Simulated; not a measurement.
## Reading a saddle point

A first-order saddle point of C$_{5}$H$_{11}$B, closed shell, PBE0-D4/def2-TZVP, with one imaginary mode of 451i cm⁻¹:

B1  (-0.195, 0.121, -0.144)
C2  (1.054, -0.773, 0.752)
C3  (0.239, -0.021, -1.686)
C4  (-1.580, -0.543, 0.328)
C5  (-0.151, 1.711, 0.307)
C6  (0.765, 1.230, 1.009)
H7  (2.104, -0.592, 0.518)
H8  (0.925, -0.930, 1.823)
H9  (0.767, -1.702, 0.252)
H10  (0.254, -1.074, -1.991)
H11  (-0.471, 0.491, -2.343)
H12  (1.230, 0.393, -1.895)
H13  (-1.608, -1.609, 0.073)
H14  (-2.433, -0.072, -0.172)
H15  (-1.752, -0.462, 1.406)
H16  (-0.707, 2.587, 0.032)
H17  (1.559, 1.244, 1.730)
(Å)

Basis: def2-TZVPP and def2-QZVPP; cores frozen in the correlated methods. Extrapolation: Hartree–Fock as exp(−7.88 √X), correlation as X^−2.97.

Task: Which contacts change along the imaginary mode, and what lies on either side? (Judge from chemistry; the calculation decides.)

Result: The calculation gives: The step is C₃H₉B ([CH3][B]([CH3])[CH3]) + C₂H₂ (C#C) → C₅H₁₁B ([CH3][CH][CH][B]([CH3])[CH3]), with the molecules in contact on both sides. Shortening one way: B1–C5, C2–C6; lengthening the same way: B1–C2.
```tsv
pair	one side (Å)	saddle (Å)	other side (Å)
B1–C5	3.22	1.65	1.55
C2–C6	3.43	2.04	1.49
B1–C2	1.57	1.78	3.26
```

Task: Which side is lower, and how far does the saddle lie above each? (An estimate is asked for; the value comes from the calculation.)

Result: The calculation gives: The side with B1–C5, C2–C6 short is lower by 37.02 kcal/mol; the saddle lies 62.13 kcal/mol above it and 25.12 kcal/mol above the other (CCSD(T) at an estimated basis limit (MP2 extrapolated from triple and quadruple zeta, plus CCSD(T) − MP2 in triple zeta); electronic energies).

No T1 diagnostic of these runs exceeds 0.014. The start structure is not quite a true minimum (one mode of 61i cm⁻¹).

Labels in which every atom is bracketed show which atoms are joined, not bond orders.

For scale, one of the runs: CCSD(T)/def2-TZVPP, 340 basis functions, launched by `dft run in.yaml --threads 4 --pin off --events-out ev --progress --plain --max-ram 46080MiB --backend cuda --devices 0, --max-vram 37GiB`. Time: 5.5 s of wall clock on 4 CPU threads of an AMD EPYC 7R13 and a share of one NVIDIA H100; the host was shared. Peak host memory: 0.85 GiB.
